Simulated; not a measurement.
Ds I, 110 electrons, occupied as [Rn] 5f14 6d9 7s1 (a chosen configuration; the ground configuration is not known). All-electron calculation, scalar-relativistic Kohn-Sham, AM05, spin-polarised, spherical densities, point nucleus; open shells are filled with parallel spins first (spin-orbit coupling, left out, can overturn this in heavy ions). Program: a radial shooting solver on a logarithmic mesh with Libxc functionals.

Radial electron density D(r) = 4 pi r^2 rho(r):

| r (bohr) | D(r) (e/bohr) | spin D(r) |
|---|---|---|
| 0.001371 | 84.73 | 0.00280 |
| 0.001873 | 109.3 | 0.00340 |
| 0.002559 | 135.1 | 0.00383 |
| 0.003496 | 157.8 | 0.00382 |
| 0.004776 | 171.2 | 0.00310 |
| 0.006524 | 170.0 | 0.00161 |
| 0.008913 | 156.0 | -0.0000246 |
| 0.01218 | 144.1 | -0.000188 |
| 0.01664 | 157.0 | 0.00284 |
| 0.02273 | 198.8 | 0.00830 |
| 0.0313 | 229.3 | 0.0127 |
| 0.04276 | 205.9 | 0.0185 |
| 0.05841 | 181.3 | 0.0358 |
| 0.0798 | 216.6 | 0.0403 |
| 0.109 | 213.2 | 0.00169 |
| 0.1489 | 156.0 | 0.0231 |
| 0.2035 | 173.4 | 0.0738 |
| 0.278 | 140.1 | 0.0145 |
| 0.3798 | 73.30 | 0.0925 |
| 0.5188 | 71.94 | 0.111 |
| 0.7088 | 50.68 | 0.0845 |
| 0.9683 | 27.43 | 0.228 |
| 1.333 | 15.26 | 0.645 |
| 1.822 | 7.495 | 1.01 |
| 2.489 | 3.138 | 0.790 |
| 3.4 | 0.9678 | 0.309 |
| 4.645 | 0.1783 | 0.0559 |
| 6.346 | 0.01678 | 0.00392 |
| 8.669 | 0.0006768 | 0.0000507 |

D(r) has 5 maxima, at r = 0.00547, 0.0318, 0.0929, 0.219, 0.507 bohr, and minima at 0.0126, 0.0570, 0.159, 0.421 bohr, inside which lie 1.78, 10.57, 30.27, 62.92 electrons.

Timing: the calculation behind this took 0.43 s (wall time) on one thread of Intel Xeon Platinum 8488C. The host was shared with other jobs, which can slow a run.
